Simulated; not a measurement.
Reactions of CH$_{4}$ClInO, SMILES `C[O][InH][Cl]`.

Program: an electronic-structure code. Geometries: PBE0-D4/def2-TZVP. ΔE: electronic, gas phase. CCSD(T)/CBS is the MP2 limit (def2-TZVPP, def2-QZVPP) plus CCSD(T) − MP2 in def2-TZVPP, frozen cores. This one scheme is used for every species. Functionals use def2-TZVPP. def2 core potentials past Kr. For Br, Ga, Ge, In, Se outer-core shells are correlated without core-valence functions, which leaves a few kJ/mol of doubt a bond. Scalar relativity is left out up to krypton. One conformer a species, not always the lowest.

```json
{"reaction": "`C[O][InH][Cl]` + `C[SeH]` → `C[Se][InH][Cl]` + CH₃OH", "CCSD(T)/CBS(def2) (kcal/mol)": "-20.0"}
{"reaction": "`C[O][InH][Cl]` + `BC(=C)C` → `C[O][InH2]` + `B/C(C)=C/Cl`", "CCSD(T)/CBS(def2) (kcal/mol)": "40.9"}
{"reaction": "`C[O][InH][Cl]` + `CC(C)[NH][In]([Cl])[Cl]` → `CC(C)[NH][InH][Cl]` + `C[O][In]([Cl])[Cl]`", "CCSD(T)/CBS(def2) (kcal/mol)": "2.1"}
{"reaction": "`C[O][InH][Cl]` + `[OH][GeH2][SiH](O)Cl` → `[Cl][InH][Cl]` + `CO[SiH](O)[GeH2][OH]`", "CCSD(T)/CBS(def2) (kcal/mol)": "-20.7"}
{"reaction": "`C[O][InH][Cl]` + `N#[C][Ga]([F])[F]` → `C[O][InH][C]#N` + `[F][Ga]([F])[Cl]`", "CCSD(T)/CBS(def2) (kcal/mol)": "1.1"}
{"reaction": "`C[O][InH][Cl]` + `C[O][Ga]([OH])[Br]` → `C[O][In]([Cl])[Br]` + `C[O][GaH][OH]`", "CCSD(T)/CBS(def2) (kcal/mol)": "?"}
{"reaction": "`C[O][InH][Cl]` + `CC[N](C)[InH2]` → `CC[N](C)[InH][Cl]` + `C[O][InH2]`", "CCSD(T)/CBS(def2) (kcal/mol)": "-0.1"}
{"reaction": "`C[O][InH][Cl]` + H–F → `[F][InH][Cl]` + CH₃OH", "CCSD(T)/CBS(def2) (kcal/mol)": "?"}
{"reaction": "`C[O][InH][Cl]` + `FC1=C(F)C(F)C1` → `C[O][In]([F])[Cl]` + `FC1=CCC1F`", "CCSD(T)/CBS(def2) (kcal/mol)": "-28.7"}
{"reaction": "`C[O][InH][Cl]` + `C#CCCCC` → `C#CCCCCC` + `[OH][InH][Cl]`", "CCSD(T)/CBS(def2) (kcal/mol)": "?"}
```

Problem. Fill in the missing values. (An estimate is asked.)

Solution. Computed: `C[O][InH][Cl]` + `C[O][Ga]([OH])[Br]` → `C[O][In]([Cl])[Br]` + `C[O][GaH][OH]`: +0.5 kcal/mol; `C[O][InH][Cl]` + H–F → `[F][InH][Cl]` + CH₃OH: -5.9 kcal/mol; `C[O][InH][Cl]` + `C#CCCCC` → `C#CCCCCC` + `[OH][InH][Cl]`: -14.5 kcal/mol.

Largest T1 diagnostic: 0.017, for `C[O][InH][C]#N`.

Wall times of runs on species here (2 to 19 atoms): PBE0-D4/def2-TZVPP single point (29 runs), 0.15 to 12 s each on 2 to 8 threads, plus one NVIDIA H100 GPU for 6 of the runs; MP2/def2-QZVPP single point (24 runs), 3.3 to 30 s each on 2 to 8 threads, plus one NVIDIA H100 GPU for 8 of the runs; PBE0-D4/def2-TZVP relaxation (29 runs), 0.76 to 63 s each on 2 to 8 threads, plus one NVIDIA H100 GPU for 10 of the runs; PBE0-D4/def2-TZVP vibrational analysis (24 runs), 1.2 s to 9.2 min each on 2 to 8 threads, plus one NVIDIA H100 GPU for 6 of the runs. They ran on various AMD EPYC, Arm Neoverse and Intel Xeon processors (where recorded). Some hosts and some GPUs were shared with other jobs. The program was a development build.
